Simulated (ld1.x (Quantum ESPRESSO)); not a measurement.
Building the PAW potential for germanium (PBE, scalar-relativistic).

germanium (Ge), PAW, made with ld1.x (Quantum ESPRESSO) 7.5 (PBE, scalar-relativistic). Core [Ne] 3s2, reference 3p6 3d10 4s2 4p2. Waves: 4s (bound): rcut 1.05, rcutus 1.25 bohr; 4s channel at -0.2 Ry: rcut 1.05, rcutus 1.25 bohr; 3p (bound): rcut 1.00, rcutus 1.15 bohr; 4p (bound): rcut 1.00, rcutus 1.15 bohr; 3d (bound): rcut 0.45, rcutus 0.60 bohr; 3d channel at -0.2 Ry: rcut 0.45, rcutus 0.60 bohr; 4f channel at 0.15 Ry: rcut 0.80, rcutus 1.05 bohr. Local part: all-electron potential smoothed inside 0.85 bohr (lloc = -2). Core correction: Bessel-smoothed model core, default radius (core density twice the valence density). Augmentation charge: GAUSS, radius 0.40 bohr.

All-electron outer shells of the reference configuration (PBE, scalar-relativistic, ld1.x):

| shell | level (eV) | outermost node (bohr) | outermost maximum (bohr) |
| --- | --- | --- | --- |
| 2p | -1198.71 | – | 0.14 |
| 3s | -168.49 | 0.26 | 0.54 |
| 3p | -115.62 | 0.23 | 0.54 |
| 3d | -29.31 | – | 0.50 |
| 4s | -11.73 | 0.77 | 1.75 |
| 4p | -3.90 | 0.82 | 2.22 |

Problem. Is a potential produced?

Solution. No. ld1.x (Quantum ESPRESSO) 7.5 stopped with "run_pseudo: Errors in PS-KS equation": the pseudo-atom solver did not find the valence states with the expected number of nodes, which is the usual sign of a ghost state. Before that it printed "Warning: n=1, l=0 expected 0 nodes, found 1".

Cost: the calculation behind this lasted 0.97 s of wall time on one thread (processor not recorded).
